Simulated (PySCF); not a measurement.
## C₆ coefficients of unlike pairs at PBE

Calculated with PySCF 2.14 from the dipole response of each species, C₆(A,B) = (3/π) ∫ α_A(iu) α_B(iu) du, in atomic units, from isotropic polarisabilities. For ions this is the dispersion term alone; charge-induced terms of lower order in 1/R come first.

```json
{"species": "As", "configuration": "[Ar] 3d10 4s2 4p3 (4S)", "basis": "aug-cc-pVQZ-DK (8s7p5d3f2g)", "relativity": "spin-free X2C", "α (bohr³)": "33.43", "C₆ (like pair)": "284.6"}
{"species": "Kr", "configuration": "[Kr] (1S)", "basis": "def2-QZVPPD (12s8p5d4f1g)", "relativity": "none", "α (bohr³)": "18.00", "C₆ (like pair)": "140.9"}
{"species": "Pd³⁺", "configuration": "[Kr] 4d7 (4F)", "basis": "aug-cc-pVTZ-DK (9s8p6d3f2g)", "relativity": "spin-free X2C", "α (bohr³)": "4.484", "C₆ (like pair)": "20.49"}
{"species": "Ra²⁺", "configuration": "[Rn] (1S)", "basis": "aug-cc-pVDZ-X2C (9s8p6d1f)", "relativity": "spin-free X2C", "α (bohr³)": "12.30", "C₆ (like pair)": "86.39"}
```

**Question.** Estimate C₆ for Kr with As.

**Answer.** The integral gives 194.6. The combination rule 2 C_A C_B / (C_A α_B/α_A + C_B α_A/α_B) gives 193.3 and the geometric mean 200.2.

No spin-orbit coupling is included.

The other pairs:

| pair | C₆ |
| --- | --- |
| Pd³⁺, As | 62.97 |
| Ra²⁺, As | 147.8 |
| Ra²⁺, Kr | 109.7 |
| Pd³⁺, Kr | 49.63 |
| Ra²⁺, Pd³⁺ | 39.83 |
